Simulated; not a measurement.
Reactions of CH$_{3}$BOS (`SB1CO1`).

Calculated with an electronic-structure code (gas phase, PBE0-D4/def2-TZVP geometries, no zero-point term in ΔE). CCSD(T)/CBS adds triple-zeta CCSD(T) − MP2 to the extrapolated MP2 energy (def2 sets, frozen cores). This one scheme is used for every species. Functionals use def2-TZVPP. def2 core potentials past Kr. For Se, Sn, Zr outer-core shells are correlated without core-valence functions, which leaves a few kJ/mol of doubt a bond. Scalar relativity is left out up to krypton. One conformer a species, not always the lowest.

```json
{"reaction": "`SB1CO1` → `BSC=O`", "CCSD(T)/CBS(def2) (kcal/mol)": "?"}
{"reaction": "`SB1CO1` + `BOC[SiH3]` → `BOB1CO1` + `[SiH3]CS`", "CCSD(T)/CBS(def2) (kcal/mol)": "?"}
{"reaction": "`SB1CO1` → `B1OCS1`", "CCSD(T)/CBS(def2) (kcal/mol)": "-11.8"}
{"reaction": "`SB1CO1` + `[F][Zr]([Cl])([Cl])[Cl]` → `ClB1CO1` + `[F][Zr]([SH])([Cl])[Cl]`", "CCSD(T)/CBS(def2) (kcal/mol)": "13.5"}
{"reaction": "`SB1CO1` + `BBCl` → `BB1CO1` + `SBCl`", "CCSD(T)/CBS(def2) (kcal/mol)": "-6.7"}
{"reaction": "`SB1CO1` + H₂O → `OB1CO1` + H₂S", "CCSD(T)/CBS(def2) (kcal/mol)": "?"}
{"reaction": "`SB1CO1` → `OBC=S`", "CCSD(T)/CBS(def2) (kcal/mol)": "-0.7"}
{"reaction": "`SB1CO1` + `BO` → `BOB1CO1` + H₂S", "CCSD(T)/CBS(def2) (kcal/mol)": "-4.7"}
{"reaction": "`SB1CO1` + HCl → `ClB1CO1` + H₂S", "CCSD(T)/CBS(def2) (kcal/mol)": "-2.3"}
{"reaction": "`SB1CO1` + `C[O][SnH2][Se]C` → `C[Se]B1CO1` + `C[O][SnH2][SH]`", "CCSD(T)/CBS(def2) (kcal/mol)": "5.7"}
```

Question: Fill in the missing values. (Estimate.)

Answer: Computed: `SB1CO1` → `BSC=O`: +14.9 kcal/mol; `SB1CO1` + `BOC[SiH3]` → `BOB1CO1` + `[SiH3]CS`: -16.8 kcal/mol; `SB1CO1` + H₂O → `OB1CO1` + H₂S: -9.9 kcal/mol.

Largest T1 diagnostic: 0.018, for `BSC=O`.

Wall-clock times of runs on species here (2 to 13 atoms): PBE0-D4/def2-TZVPP single point (21 runs), 0.2 to 4.6 s each on 2 to 4 threads, plus one NVIDIA H100 GPU for one of the runs; PBE0-D4/def2-TZVP vibrational analysis (18 runs), 0.8 s to 2.8 min each on 2 to 4 threads. They ran on various AMD EPYC, Arm Neoverse and Intel Xeon processors (where recorded). Some hosts and some GPUs were shared, and the program was a development build.
